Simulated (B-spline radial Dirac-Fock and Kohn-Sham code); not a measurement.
**X-ray scattering factor of Cr³⁺**

System: the Cr³⁺ ion, configuration [Ar] 3d3.

These are calculated numbers from a radial B-spline solver; the model is configuration-average Dirac-Fock orbitals. f₀ is the Fourier transform of the spherical electron density, S the Waller-Hartree incoherent function, and s = sin θ/λ. The electron scattering factor follows from the Mott-Bethe formula f_e = 0.023934 Å⁻¹·(Z − f₀)/s².

```csv
s (Å⁻¹),f₀,S,f_e (Å),tabulated f₀
0,21.000,0.000,–,21.000
0.07,20.535,0.506,16.926,20.534
0.08,20.396,0.653,13.477,20.395
0.1,20.072,0.993,9.402,20.070
0.13,19.478,1.598,6.404,19.474
0.16,18.778,2.283,4.882,18.772
0.19,18.000,3.015,3.978,17.990
0.24,16.599,4.263,3.075,16.584
0.29,15.164,5.473,2.515,15.145
0.36,13.259,7.025,1.984,13.235
0.44,11.387,8.569,1.559,11.358
0.54,9.598,10.170,1.182,9.563
0.67,8.066,11.782,0.850,8.035
0.82,7.010,13.138,0.605,6.991
1.01,6.133,14.400,0.419,6.106
1.24,5.225,15.602,0.292,5.180
1.52,4.168,16.771,0.205,4.140
1.87,3.061,17.837,0.143,3.066
2.3,2.162,18.676,0.099,2.163
2.83,1.588,19.293,0.067,1.572
3.48,1.273,19.769,0.045,1.264
4.28,1.064,20.174,0.030,1.072
5.26,0.862,20.508,0.020,0.871
```

Tabulated f₀: the analytical fit of Waasmaier and Kirfel, Acta Cryst. A51, 416 (1995). These are calculations too.

f₀ starts at the number of electrons, 21, and has fallen to half at s ≈ 0.49 Å⁻¹. The sum of ⟨r²⟩ over the electrons is 13.18 bohr². For an ion f_e diverges as s goes to zero, because of the net charge.
